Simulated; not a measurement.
The numbers below are computed, except where a source is named.
Excited configurations of neutral curium: one electron is placed in a higher orbital outside [Rn] 5f7 7s2. The ground configuration is [Rn] 5f7 6d1 7s2. Level of theory: Dirac Kohn-Sham, PBE, spin-unpolarised, spherical densities, finite nucleus; open shells fill j = l - 1/2 first; Fermi nuclear charge, rms radius 5.8153 fm (a radial shooting solver on a logarithmic mesh with Libxc functionals). Excitation = E - E(ground); binding = E(ion) - E, where the ion is the core of charge +1; n* = 1/sqrt(2 binding) in atomic units, and the quantum defect is n - n*.

outer orbital  excitation (eV)  binding (eV)  quantum defect  eigenvalue (eV)  <r> (bohr)
6f5/2                    4.599         0.932           2.179           -0.425       16.67
7p1/2                    1.031         4.500           5.261           -2.339       4.802
7d3/2                    4.004         1.527           4.015           -0.723       11.15
7f5/2                    4.873         0.658           2.452           -0.367       27.95

The Delta-SCF ionisation energy is 5.531 eV (NIST Atomic Spectra Database: 5.992 eV, measured). Self-interaction in the functional shifts the binding energies and quantum defects, so they are the method's values and not measured ones. Spin polarisation and multiplet splitting are left out, so open shells lie too high by an amount that depends on their filling.

Beside tabulated values, note that spin-unpolarised runs miss the spin-polarisation part of the exchange energy of open shells.

Run times: 6 timed runs behind this needed 0.16 to 0.21 s of wall time each (median 0.16 s), on one thread (processor not recorded).
